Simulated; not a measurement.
Reactions of CH9AlBNSi, SMILES `N[SiH2]B[CH2][AlH2]`.

Gas-phase electronic energies from the program, PBE0-D4/def2-TZVP geometries. CBS: MP2 limit from def2 TZ/QZ plus the TZ coupled-cluster correction, frozen cores. This one scheme is used for every species. Functionals use def2-TZVPP. One conformer a species, not always the lowest. Close contacts that the SMILES don't draw, and that count in the energies: H···Al 1.86 Å in `N[SiH2]B[CH2][AlH2]`; Al···S 2.51 Å in `N=CS[CH2][AlH2]`; Al···F 2.01 Å in `CB(F)[NH][AlH2]`.

```tsv
reaction	CCSD(T)/CBS(def2) (kcal/mol)
`N[SiH2]B[CH2][AlH2]` + `CCCS` → `CCC[S][AlH2]` + `CB[SiH2]N`	?
`N[SiH2]B[CH2][AlH2]` + `[CH3][AlH][OH]` → `[CH3][Al]([OH])[AlH2]` + `CB[SiH2]N`	17.7
`N[SiH2]B[CH2][AlH2]` + `OC(F)[SiH3]` → `N[SiH2]C(F)[SiH3]` + `OB[CH2][AlH2]`	-40.3
`N[SiH2]B[CH2][AlH2]` + `[SiH3]S` → `N[SiH2]S[SiH3]` + `B[CH2][AlH2]`	-14.8
`N[SiH2]B[CH2][AlH2]` + `N=CS` → `N=CS[CH2][AlH2]` + `B[SiH2]N`	26.5
`N[SiH2]B[CH2][AlH2]` + `NCN` → `NC[NH][AlH2]` + `CB[SiH2]N`	-6.7
`N[SiH2]B[CH2][AlH2]` + `CB(N)F` → `CB(F)[NH][AlH2]` + `CB[SiH2]N`	-5.6
`N[SiH2]B[CH2][AlH2]` + `O[SiH3]` → `OB[CH2][AlH2]` + `N[SiH2][SiH3]`	?
`N[SiH2]B[CH2][AlH2]` + `N[Si](O)(Cl)Cl` → `N[SiH2]O[Si](N)(Cl)Cl` + `B[CH2][AlH2]`	-28.8
`N[SiH2]B[CH2][AlH2]` + `C[SiH2]O` → `C[SiH2]O[SiH2]N` + `B[CH2][AlH2]`	?
```

Task: Fill in the missing values. (Estimate.)

Result: The calculation gave: `N[SiH2]B[CH2][AlH2]` + `CCCS` → `CCC[S][AlH2]` + `CB[SiH2]N`: -10.8 kcal/mol; `N[SiH2]B[CH2][AlH2]` + `O[SiH3]` → `OB[CH2][AlH2]` + `N[SiH2][SiH3]`: -7.0 kcal/mol; `N[SiH2]B[CH2][AlH2]` + `C[SiH2]O` → `C[SiH2]O[SiH2]N` + `B[CH2][AlH2]`: -28.1 kcal/mol.

Largest T1 diagnostic: 0.014, for `N=CS[CH2][AlH2]`.

Wall-clock times of runs on species here (6 to 14 atoms): PBE0-D4/def2-TZVPP single point (25 runs), 1 to 7.5 s each on 2 to 4 threads, plus one NVIDIA H100 GPU for one of the runs; PBE0-D4/def2-TZVP vibrational analysis (14 runs), 22 s to 3.2 min each on 2 to 4 threads. They ran on various AMD EPYC, Arm Neoverse and Intel Xeon processors (where recorded). Some hosts and some GPUs were shared, so the times are rough. The program was a development build.
